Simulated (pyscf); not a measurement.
A first-order saddle from PySCF, ωB97X-D3(BJ)/def2-SVPD:

```xyz
8

C     -1.3685    -0.4366     0.2510
H     -1.2027     0.8771     0.8381
H     -0.8808    -1.3327     0.6816
H     -2.3106    -0.7380    -0.2469
C     -0.4491     0.4458    -0.5994
O     -0.4585     1.6364     0.1798
H      0.5828     0.0372    -0.7149
H     -0.8313     0.6263    -1.6321
```
Charge -1, spin multiplicity 1.

Surface: singlet, charge -1. Lowest wavenumbers (cm⁻¹): 1739i, 242, 742, 811, 895.

Task: Name the species on either side of this saddle.

Result: H₃C–CH₂–O⁻ (SMILES CC[O-]) ⇌ H₂C⁻–CH₂–OH (SMILES [CH2-]CO), a hydrogen shift read from left to right: C–H broken and H–O formed. At CCSD(T)/def2-TZVPPD + ΔMP2(QZVPPD) it lies +154.5 kJ/mol from the left side and +63.7 kJ/mol from the right (each side as separated species at their lowest minima found). On the reactant side the descent stops at ethoxide with its methyl group eclipsed, which is the top of the methyl rotation and no separate conformer, 15.0 kJ/mol over the staggered minimum and 146.4 kJ/mol under the saddle at ωB97X-D3(BJ). One saddle was located; it need not be the lowest between these sides. The CCSD(T) − MP2 part came from the unnamed code, without density fitting, on the same reference.
